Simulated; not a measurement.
Born–Oppenheimer molecular dynamics of C₃H₅NSi (10 atoms, charge 0, multiplicity 1). It goes on from the last frame of an earlier run, with new velocities.

Level of theory: RHF/def2-SVP.

```yaml
ensemble: NVE (Milne-controlled integrator)
time_step: 1 fs
steps_asked: 100
starting_velocities_drawn_for: 400 K
seed: 978774
```

Frames 5 fs apart, positions in Å, forces in eV/Å.

Velocities at 20.0 fs (Å/ps):

```
Si -0.22 4.25 3.42
C 10.16 1.79 -6.15
C 2.29 10.47 4.04
N 7.34 -5.07 -5.32
C -13.08 -14.97 -2.25
H 12.71 28.84 41.21
H -11.22 7.82 28.47
H -32.33 -34.17 -13.95
H -47.28 -12.83 -14.85
H -10.28 -5.31 -10.25
```

```xyz
10
Properties=species:S:1:pos:R:3:forces:R:3 time_fs=20.0 energy_less_start_eV=-0.599 T=977
Si -0.552 -1.354 -0.587 0.22 0.31 -2.17
C 0.108 0.256 0.111 0.73 1.32 2.97
C 1.472 0.808 -0.115 -3.69 -1.63 0.72
N 2.523 1.192 -0.092 2.42 0.93 -0.43
C -0.655 0.976 0.989 -0.03 0.31 1.50
H -0.926 -0.596 -1.751 -0.57 -0.41 -1.61
H -1.747 -1.657 0.059 -1.59 -0.40 1.41
H -0.016 -2.692 -1.046 0.75 0.83 0.66
H -0.233 1.887 1.510 -0.41 -0.93 -1.28
H -1.693 0.762 1.483 2.17 -0.34 -1.78
10
Properties=species:S:1:pos:R:3:forces:R:3 time_fs=25.0 energy_less_start_eV=-0.704 T=1076
Si -0.556 -1.335 -0.576 -2.47 0.19 -0.97
C 0.158 0.277 0.115 -1.42 -0.02 3.31
C 1.462 0.849 -0.089 2.75 0.24 0.23
N 2.571 1.171 -0.122 -2.70 -0.51 -0.25
C -0.709 0.899 0.978 4.07 0.29 -2.39
H -0.948 -0.505 -1.759 -0.44 -1.14 -0.58
H -1.850 -1.628 0.282 1.45 0.34 -0.73
H -0.102 -2.716 -1.028 0.66 1.02 0.58
H -0.445 1.844 1.363 0.54 1.25 0.37
H -1.644 0.636 1.294 -2.43 -1.67 0.43
10
Properties=species:S:1:pos:R:3:forces:R:3 time_fs=30.0 energy_less_start_eV=-1.039 T=1402
Si -0.578 -1.312 -0.574 -1.41 2.45 -1.20
C 0.190 0.295 0.177 0.85 -2.17 -0.58
C 1.486 0.887 -0.057 0.00 -0.85 0.23
N 2.587 1.147 -0.157 -0.07 0.43 -0.23
C -0.720 0.833 0.940 -3.01 2.16 0.98
H -1.070 -0.658 -1.911 0.15 -0.99 0.98
H -1.702 -1.546 0.384 0.24 -0.20 -0.46
H -0.010 -2.564 -0.891 1.22 -1.07 -0.11
H -0.588 1.912 1.243 -0.49 -1.52 0.26
H -1.750 0.286 1.084 2.52 1.76 0.13
10
Properties=species:S:1:pos:R:3:forces:R:3 time_fs=35.0 energy_less_start_eV=-0.891 T=1256
Si -0.608 -1.273 -0.583 3.54 -1.29 -0.58
C 0.232 0.277 0.234 0.20 -0.71 -1.45
C 1.511 0.909 -0.020 -1.49 -1.57 0.35
N 2.601 1.129 -0.196 1.39 0.91 -0.33
C -0.763 0.803 0.909 2.42 1.86 -0.65
H -1.179 -1.021 -1.893 -0.29 0.35 -0.40
H -1.538 -1.518 0.432 -1.43 -0.78 0.80
H 0.300 -2.533 -0.747 -0.67 1.12 0.12
H -0.817 1.800 1.218 0.00 1.40 1.07
H -1.549 0.186 0.937 -3.68 -1.29 1.08
10
Properties=species:S:1:pos:R:3:forces:R:3 time_fs=40.0 energy_less_start_eV=-0.442 T=825
Si -0.613 -1.244 -0.596 1.54 -2.74 1.86
C 0.273 0.245 0.265 -3.45 1.22 -0.50
C 1.520 0.903 0.021 3.51 -0.65 -0.97
N 2.628 1.125 -0.238 -3.12 0.04 0.79
C -0.798 0.801 0.878 -2.05 0.12 1.46
H -1.329 -1.327 -1.909 0.34 0.82 0.32
H -1.609 -1.643 0.559 0.88 0.05 -1.60
H 0.495 -2.309 -0.595 -0.85 0.36 -0.44
H -1.016 1.808 1.361 1.24 -1.28 -0.74
H -1.729 0.107 0.992 1.95 2.07 -0.18
10
Properties=species:S:1:pos:R:3:forces:R:3 time_fs=45.0 energy_less_start_eV=-0.221 T=608
Si -0.605 -1.235 -0.594 0.64 -1.20 0.22
C 0.252 0.236 0.283 -3.13 2.38 -0.63
C 1.574 0.879 0.048 -3.69 -2.18 0.53
N 2.620 1.125 -0.271 2.02 0.96 -0.36
C -0.849 0.805 0.866 4.27 0.86 0.26
H -1.406 -1.439 -1.877 0.80 1.08 0.33
H -1.543 -1.767 0.395 -0.23 0.09 0.28
H 0.548 -2.046 -0.542 1.01 -1.76 -0.78
H -0.964 1.688 1.421 0.95 1.93 0.53
H -1.718 0.310 1.032 -2.62 -2.16 -0.38
10
Properties=species:S:1:pos:R:3:forces:R:3 time_fs=50.0 energy_less_start_eV=-0.684 T=1060
Si -0.586 -1.239 -0.590 3.68 -2.12 0.56
C 0.175 0.268 0.286 0.67 -0.09 -2.11
C 1.580 0.818 0.078 0.07 -0.23 -1.09
N 2.625 1.137 -0.304 -2.88 -0.78 1.44
C -0.855 0.826 0.876 -1.52 2.34 3.19
H -1.328 -1.304 -1.811 -0.14 0.88 -1.24
H -1.526 -1.893 0.283 -0.41 -0.14 0.91
H 0.713 -2.090 -0.663 -1.22 0.10 -0.42
H -0.715 1.782 1.483 -0.67 -1.35 -0.94
H -1.903 0.306 0.953 2.41 1.41 -0.30
10
Properties=species:S:1:pos:R:3:forces:R:3 time_fs=55.0 energy_less_start_eV=-1.044 T=1405
Si -0.542 -1.260 -0.583 0.13 -1.75 -0.99
C 0.106 0.301 0.252 1.92 -0.84 -0.64
C 1.576 0.750 0.090 -0.43 0.83 -1.36
N 2.592 1.137 -0.316 -2.83 -1.33 1.65
C -0.866 0.885 0.934 4.19 0.64 -0.94
H -1.234 -0.973 -1.929 0.40 -0.05 0.99
H -1.574 -2.019 0.340 1.08 0.95 -0.86
H 0.654 -2.154 -0.878 -0.73 0.28 0.18
H -0.577 1.743 1.434 -0.59 1.95 1.51
H -1.793 0.489 0.825 -3.14 -0.68 0.46
10
Properties=species:S:1:pos:R:3:forces:R:3 time_fs=60.0 energy_less_start_eV=-1.052 T=1414
Si -0.495 -1.293 -0.584 -0.91 2.24 -2.42
C 0.074 0.320 0.208 1.76 -0.07 2.15
C 1.553 0.694 0.080 -4.86 -0.24 0.35
N 2.519 1.119 -0.303 2.16 0.38 -0.23
C -0.831 0.963 0.984 -0.78 0.96 -1.25
H -1.076 -0.653 -1.876 -0.15 -0.97 0.84
H -1.432 -1.968 0.258 -0.77 -0.38 0.55
H 0.474 -2.196 -1.077 1.32 -0.84 -0.05
H -0.613 1.909 1.576 -0.33 -1.55 -0.87
H -1.958 0.680 0.823 2.56 0.48 0.94
10
Properties=species:S:1:pos:R:3:forces:R:3 time_fs=65.0 energy_less_start_eV=-0.696 T=1066
Si -0.453 -1.313 -0.604 0.26 0.13 -0.75
C 0.073 0.336 0.204 -0.86 -0.18 3.54
C 1.461 0.644 0.068 2.60 2.95 -1.32
N 2.465 1.099 -0.287 -2.10 -1.70 1.24
C -0.791 1.052 1.005 2.79 -1.50 -2.52
H -0.967 -0.528 -1.679 -1.23 -0.39 -1.55
H -1.423 -1.975 0.266 -0.23 -0.19 0.06
H 0.502 -2.347 -1.242 -0.28 1.00 0.99
H -0.678 1.892 1.620 1.68 1.47 0.57
H -1.805 0.900 0.995 -2.64 -1.59 -0.27
10
Properties=species:S:1:pos:R:3:forces:R:3 time_fs=70.0 energy_less_start_eV=-0.958 T=1324
Si -0.412 -1.328 -0.632 -3.05 1.32 0.31
C 0.060 0.345 0.263 -0.73 -2.23 0.59
C 1.397 0.642 0.037 -0.73 1.13 0.58
N 2.391 1.058 -0.257 3.24 0.59 -0.75
C -0.727 1.124 0.992 -2.72 0.29 1.96
H -1.094 -0.545 -1.741 0.01 -1.15 -0.04
H -1.470 -2.030 0.296 1.08 0.51 -0.98
H 0.517 -2.318 -1.209 0.44 0.36 0.43
H -0.439 2.006 1.652 0.07 -1.16 -1.62
H -1.855 0.866 1.143 2.40 0.33 -0.48
10
Properties=species:S:1:pos:R:3:forces:R:3 time_fs=75.0 energy_less_start_eV=-1.117 T=1475
Si -0.395 -1.331 -0.658 -2.14 2.51 -0.57
C 0.032 0.313 0.336 -0.60 -2.03 -1.70
C 1.329 0.667 0.013 0.90 0.86 0.44
N 2.364 1.023 -0.235 2.27 0.44 -0.69
C -0.694 1.192 1.001 2.10 -1.52 -0.25
H -1.233 -0.796 -1.846 0.88 -0.55 0.57
H -1.331 -2.010 0.152 -0.92 -1.04 0.90
H 0.652 -2.213 -1.078 0.98 -0.14 -0.10
H -0.149 1.997 1.426 -0.51 1.20 0.39
H -1.633 0.853 1.214 -2.97 0.28 1.01
```

Of the whole run (100 fs, mean temperature of the second half 1222 K): The conserved energy stayed within 0.8 meV per atom of its start (net change -0.33 meV per atom), so the integration is sound. The system heated up, since it started high on the potential surface and ran downhill. A run of 0.1 ps of so small a system gives no equilibrium averages.

Run time: 2.7 min on 1 CPU thread of a shared host.
